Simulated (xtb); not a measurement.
H$_{9}$Si$_{4}$, charge +1, singlet, at a GFN2-xTB geometry (a state made from the parent by changing its charge); GFN0-xTB with GBSA(toluene) (xtb).

xtb was given this input:
```
$ xtb mol.xyz --gfn 0 --chrg 1 --gbsa toluene --json

# file mol.xyz
13

Si     3.03702902     1.31239120    -0.19925029
Si     0.84509366     0.39877702    -0.35013672
Si    -0.93482766    -0.58266511     0.87048145
Si    -2.92199463    -1.12710971    -0.29503311
H      3.67388131     1.35043424    -1.52102449
H      3.78758058     0.44738531     0.71649566
H      2.87759956     2.66315328     0.34979423
H      0.45498205     0.49349356    -1.76963869
H     -0.21494122    -1.71375730     1.48899980
H     -1.06921488     0.40776614     1.95713409
H     -3.85488053    -1.75467182     0.63511184
H     -3.45839870     0.12027811    -0.83976795
H     -2.55081353    -2.03358904    -1.38196322
```

Output, abridged:

```
   ID    Z sym.   atoms
    1   14 Si     1-4
    2    1 H      5-13

           -------------------------------------------------
          |                Calculation Setup                |
           -------------------------------------------------

           -------------------------------------------------
          |                 G F N 0 - x T B                 |
           -------------------------------------------------

      * Solvation model:               GBSA
        Solvent                        toluene
        Parameter file                 internal GFN2-xTB/GBSA
        Dielectric constant                7.0000E+00
        Reference state                gsolv [1 M gas/solution]
        Free energy shift                  4.5239E-03 Eh       2.8388E+00 kcal/mol
        Temperature                        2.9815E+02 K
        Density                            8.6700E-01 kg/L
        Solvent mass                       9.2140E+01 g/mol
        Interaction kernel             Still
        Born radius scaling (c1)           1.5686E+00
        Born radii integrator          GBOBC
        Born offset                        0.0000E+00 a0       0.0000E+00 AA
        H-bond correction              false
        Ion screening                  false
        Surface tension                    1.0000E-05 Eh       1.5569E+01 dyn/cm
        Grid points                               230 per atom

          ...................................................
          :                      SETUP                      :
          :.................................................:
          :  # basis functions                  58          :
          :  # atomic orbitals                  54          :
          :  # shells                           30          :
          :  # electrons                        24          :
          :  electronic temp.          300.0000000     K    :
          :  accuracy                    1.0000000          :
          :  -> integral cutoff          0.2500000E+02      :
          :  -> integral neglect         0.1000000E-07      :
          ...................................................

         :::::::::::::::::::::::::::::::::::::::::::::::::::::
         ::                     SUMMARY                     ::
         :::::::::::::::::::::::::::::::::::::::::::::::::::::
         :: total energy             -10.668008097881 Eh    ::
         :: total w/o Gsasa/hb       -10.661930739864 Eh    ::
         :: gradient norm              0.036752914186 Eh/a0 ::
         :: HOMO-LUMO gap              1.228797562557 eV    ::
         ::.................................................::
         :: H0 energy                -11.949373864130 Eh    ::
         :: repulsion energy           0.119438279918 Eh    ::
         :: electrostat energy         1.165025915454 Eh    ::
         :: -> Gsolv                   0.000000000000 Eh    ::
         ::    -> Gsasa               -0.010601237889 Eh    ::
         ::    -> Gshift               0.004523879872 Eh    ::
         :: dispersion energy         -0.003098429124 Eh    ::
         :: short-range corr.          0.000000000000 Eh    ::
         :: add. restraining           0.000000000000 Eh    ::
         :: total charge               1.000000000000 e     ::
         :::::::::::::::::::::::::::::::::::::::::::::::::::::

           -------------------------------------------------
          |                Property Printout                |
           -------------------------------------------------

    * Orbital Energies and Occupations

         #    Occupation            Energy/Eh            Energy/eV
      -------------------------------------------------------------
         1        2.0000           -0.6450601             -17.5530
         2        2.0000           -0.6303318             -17.1522
         3        2.0000           -0.6005251             -16.3411
         4        2.0000           -0.5563846             -15.1400
[...]
        10        2.0000           -0.4164032             -11.3309
        11        2.0000           -0.3857666             -10.4972
        12        2.0000           -0.3592519              -9.7757 (HOMO)
        13                         -0.3140945              -8.5469 (LUMO)
        14                         -0.2864669              -7.7952
        15                         -0.2582531              -7.0274
        16                         -0.2543634              -6.9216
        17                         -0.2465442              -6.7088
        18                         -0.2432318              -6.6187
        19                         -0.2367359              -6.4419
        20                         -0.2247843              -6.1167
        21                         -0.2212539              -6.0206
        22                         -0.1961065              -5.3363
        23                         -0.1619846              -4.4078
       ...                                ...                  ...
        54                          1.6850041              45.8513
      -------------------------------------------------------------
                  HL-Gap            0.0451575 Eh            1.2288 eV
             Fermi-level            0.0000000 Eh            0.0000 eV

     #   Z          covCN         q      C6AA      α(0)
     1  14 Si       3.668     0.383   141.600    22.009
     2  14 Si       2.751     0.299   209.276    31.010
     3  14 Si       3.671     0.299   144.619    22.241
     4  14 Si       3.678     0.382   141.594    22.004
     5   1 H        0.917    -0.033     3.712     3.014
     6   1 H        0.918    -0.039     3.846     3.067
     7   1 H        0.917    -0.039     3.825     3.059
     8   1 H        0.915    -0.051     4.118     3.174
     9   1 H        0.914    -0.042     3.901     3.089
    10   1 H        0.915    -0.042     3.903     3.090
    11   1 H        0.919    -0.035     3.744     3.026
    12   1 H        0.918    -0.041     3.887     3.083
    13   1 H        0.918    -0.042     3.892     3.086

 Mol. C6AA /au·bohr⁶  :       4582.748536
 Mol. C8AA /au·bohr⁸  :     235592.536238
 Mol. α(0) /au        :        124.952926

Wiberg/Mayer (AO) data.
largest (>0.10) Wiberg bond orders for each atom

 ---------------------------------------------------------------------------
     #   Z sym  total        # sym  WBO       # sym  WBO       # sym  WBO
 ---------------------------------------------------------------------------
     1  14 Si   3.678 --     2 Si   0.943     5 H    0.864     6 H    0.863
                             7 H    0.862
     2  14 Si   3.037 --     3 Si   0.946     1 Si   0.943     8 H    0.850
     3  14 Si   3.840 --     4 Si   0.971     2 Si   0.946    10 H    0.833
                             9 H    0.833
     4  14 Si   3.722 --     3 Si   0.971    13 H    0.865    12 H    0.865
                            11 H    0.864
     5   1 H    0.914 --     1 Si   0.864
     6   1 H    0.915 --     1 Si   0.863
     7   1 H    0.915 --     1 Si   0.862
     8   1 H    0.950 --     2 Si   0.850
     9   1 H    0.924 --     3 Si   0.833
    10   1 H    0.924 --     3 Si   0.833
    11   1 H    0.916 --     4 Si   0.864
    12   1 H    0.915 --     4 Si   0.865
    13   1 H    0.915 --     4 Si   0.865
 ---------------------------------------------------------------------------

Topologies differ in total number of bonds
Writing topology from bond orders to xtbtopo.mol

 dipole moment from electron density (au)
     X       Y       Z
   0.9819   0.4681  -0.4195  total (Debye):    2.963

           -------------------------------------------------
          | TOTAL ENERGY              -10.668008097881 Eh   |
          | GRADIENT NORM               0.036752914186 Eh/α |
          | HOMO-LUMO GAP               1.228797562557 eV   |
           -------------------------------------------------

normal termination of xtb
```
